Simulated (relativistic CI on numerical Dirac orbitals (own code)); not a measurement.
# Energy levels of Ac³⁺

Method of calculation: Dirac-Coulomb-Breit CI, KLI orbitals optimised for each configuration, model QED (radiative potential, 1s self-energy scaled to tabulated hydrogen-like ionisation energies), valence Slater integrals scaled by 0.85, P86 correlation energy added to each configuration (own radial code, finite nucleus).

Configurations in the expansion (outside the closed core [Xe] 4f14 5d10): 6s²6p⁶, 6s²6p⁵6d, 6s²6p⁵6f, 6s²6p⁵5f, 6s²6p⁵7s, 6s²6p⁵7p, 6s6p⁶6d, 6s²6p⁵8s, 6s²6p⁵7d, 6s²6p⁵8p, 6s6p⁶6f, 6s²6p⁵5g. Double excitations out of closed p, d and f shells are left out; levels of such configurations are missing from the list, as are those of other unlisted configurations, and high levels can miss mixing partners.

| No. | Configuration | Term | J | E (eV) | % | Next component (%) | jj configuration (%) |
| --- | --- | --- | --- | --- | --- | --- | --- |
| 1 | 6s²6p⁶ | ¹S | 0 | 0.0000 | 100 |  | closed (100) |
| 2 | 6s²6p⁵6d | ³P° | 0 | 17.5565 | 100 |  | 6p3/2^3 6d3/2 (100) |
| 3 | 6s²6p⁵6d | ³P° | 1 | 17.9366 | 84 | 14 ³D° | 6p3/2^3 6d3/2 (79) |
| 4 | 6s²6p⁵6d | ³P° | 2 | 18.5960 | 53 | 35 ³D° | 6p3/2^3 6d5/2 (53) |
| 5 | 6s²6p⁵6d | ³F° | 4 | 18.6956 | 100 |  | 6p3/2^3 6d5/2 (100) |
| 6 | 6s²6p⁵6d | ³F° | 3 | 18.7100 | 62 | 28 ¹F° | 6p3/2^3 6d3/2 (98) |
| 7 | 6s²6p⁵5f | ³D | 1 | 18.8155 | 99 |  | 6p3/2^3 5f5/2 (99) |
| 8 | 6s²6p⁵6d | ¹D° | 2 | 19.1886 | 53 | 26 ³F° | 6p3/2^3 6d3/2 (60) |
| 9 | 6s²6p⁵5f | ³D | 2 | 19.3314 | 84 | 14 ³F | 6p3/2^3 5f5/2 (65) |
| 10 | 6s²6p⁵5f | ³G | 5 | 19.7398 | 100 |  | 6p3/2^3 5f7/2 (100) |
| 11 | 6s²6p⁵6d | ³D° | 3 | 19.7836 | 64 | 36 ¹F° | 6p3/2^3 6d5/2 (98) |
| 12 | 6s²6p⁵5f | ³G | 4 | 19.8078 | 62 | 33 ¹G | 6p3/2^3 5f5/2 (99) |
| 13 | 6s²6p⁵5f | ³D | 3 | 20.0431 | 56 | 34 ³F | 6p3/2^3 5f7/2 (74) |
| 14 | 6s²6p⁵7s | ³P° | 2 | 20.3590 | 91 | 4 6s²6p⁵6d ³P° | 6p3/2^3 7s (91) |
| 15 | 6s²6p⁵5f | ¹F | 3 | 20.4426 | 47 | 32 ³G | 6p3/2^3 5f5/2 (76) |
| 16 | 6s²6p⁵7s | ¹P° | 1 | 20.5316 | 57 | 32 ³P° | 6p3/2^3 7s (89) |
| 17 | 6s²6p⁵5f | ³F | 4 | 20.9141 | 64 | 31 ¹G | 6p3/2^3 5f7/2 (99) |
| 18 | 6s²6p⁵5f | ¹D | 2 | 21.5857 | 52 | 44 ³F | 6p3/2^3 5f7/2 (64) |
| 19 | 6s²6p⁵6d | ³D° | 1 | 21.8778 | 50 | 30 ¹P° | 6p3/2^3 6d5/2 (66) |
| 20 | 6s²6p⁵7p | ³S | 1 | 24.5435 | 49 | 43 ³P | 6p3/2^3 7p1/2 (94) |
| 21 | 6s²6p⁵7p | ³D | 2 | 24.7077 | 51 | 36 ¹D | 6p3/2^3 7p1/2 (100) |
| 22 | 6s²6p⁵6d | ³F° | 2 | 25.8294 | 70 | 24 ¹D° | 6p1/2 6p3/2^4 6d3/2 (99) |
| 23 | 6s²6p⁵7p | ³D | 3 | 25.8821 | 99 |  | 6p3/2^3 7p3/2 (99) |
| 24 | 6s²6p⁵7p | ¹P | 1 | 25.9676 | 60 | 23 ³S | 6p3/2^3 7p3/2 (94) |
| 25 | 6s²6p⁵7p | ³P | 2 | 26.2562 | 69 | 31 ¹D | 6p3/2^3 7p3/2 (99) |
| 26 | 6s²6p⁵6d | ³D° | 2 | 26.3888 | 42 | 38 ³P° | 6p1/2 6p3/2^4 6d5/2 (98) |
| 27 | 6s²6p⁵6d | ³F° | 3 | 26.6202 | 38 | 37 ¹F° | 6p1/2 6p3/2^4 6d5/2 (99) |
| 28 | 6s²6p⁵5f | ³G | 3 | 26.7499 | 65 | 25 ¹F | 6p1/2 6p3/2^4 5f5/2 (99) |
| 29 | 6s²6p⁵7p | ¹S | 0 | 26.8091 | 60 | 39 ³P | 6p3/2^3 7p3/2 (99) |
| 30 | 6s²6p⁵5f | ³D | 3 | 27.0898 | 40 | 38 ³F | 6p1/2 6p3/2^4 5f7/2 (96) |

Energies count from the lowest computed level; ° marks odd parity. Filled j subshells are mostly left out of the jj labels.

The mean weight of the leading LS term, summed over parents, in these 30 levels is 67 %, and that of the leading jj configuration (from the same eigenvectors) 89 %, so jj coupling describes them better and the LS labels are nominal.

Correlation outside the listed configurations is missing or only estimated: errors of thousands of cm⁻¹ between configurations and terms are usual at this charge. Rates and lifetimes follow the computed energies and can be off by large factors. The fine structure of a lone outer electron comes out too small, for d and f at times inverted, and misplaced configurations move strength between like terms.

LS names give the leading component of a level, which can be under half, so a name can repeat, a term be missing and a line seem to break the LS rules.

The calculation behind this took 1.5 s of wall time on one thread of Arm Neoverse V2. The host was shared with other jobs, which can slow a run.
